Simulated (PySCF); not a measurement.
Structure problem from calculated spectra and properties.

Formula: C2H6Cl3InS.

* Triplet: lowest triplet excitation (Tamm–Dancoff): 5.24 eV [TDA wB97X-D/def2-SVPD]
* 1H NMR: chemical shifts (computed TMS as zero) by class: 2.46 (6 H) ppm [GIAO PBE0/pcSseg-1 (def2-TZVP on In)]
* Polarisability: 121.5 au [wB97X-D/def2-SVPD]
* NMR, other nuclei: isotropic shieldings of nuclei other than C and H, by class: 574 (1 S), 969 (3 Cl) ppm [GIAO PBE0/pcSseg-1 (def2-TZVP on In)]
* Dipole: 6.02 D [wB97X-D/def2-SVPD]
* Rotational structure: rotational constants A, B, C: 0.821, 0.693, 0.604 GHz [PBE0-D3(BJ)/def2-SVP]
* UV, first state: lowest singlet excitation: 5.69 eV (218 nm, f = 0.000) [TDDFT wB97X-D/def2-SVPD]
* 13C NMR: chemical shifts (computed TMS as zero) by class: 21.3 (2 C) ppm [GIAO PBE0/pcSseg-1 (def2-TZVP on In)]
* Valence photoelectron: vertical ionisation energy: 10.50 eV [ΔSCF wB97X-D/def2-SVPD]

Gas-phase values; electronic properties from PySCF, density fitting. Levels stand in brackets. Geometry: PBE0-D3(BJ)/def2-SVP; no solvent, vibrations or thermal averaging. Atoms past krypton carry effective core potentials; spin–orbit coupling is left out. NMR classes are plain means over equivalent atoms (diastereotopic ones count apart unless rotation or inversion swaps them), as if these changed places fast.

Q: Give a SMILES that accounts for the data.

A: 2 carbons fall into 1 class: carbon bonded to S and 3 H (21.3 ppm, 2 C). All hydrogens form one class (2.46 ppm): hydrogen on carbon. The other shieldings belong to: 574 ppm, sulfur bonded to 2 C and In; 969 ppm, chlorine bonded to In. By its constants the optimised geometry is an asymmetric top. Structure: In(SMe2)Cl3, `C[S](C)->[In]([Cl])([Cl])[Cl]`. The assignments are read from this structure; whether some other isomer fits the data as well wasn't checked.

Wall times with 13 atoms in the input: PBE0/pcSseg-1 In:def2-TZVP NMR shielding, 45 s; PBE0-D3(BJ)/def2-SVP geometry optimisation, 2.7 min; TDDFT wB97X-D/def2-SVPD, 5.1 min. They ran on one thread of Intel Xeon Platinum 8375C. The times give a sense of scale, and aren't a controlled comparison. The hosts were shared with other jobs.
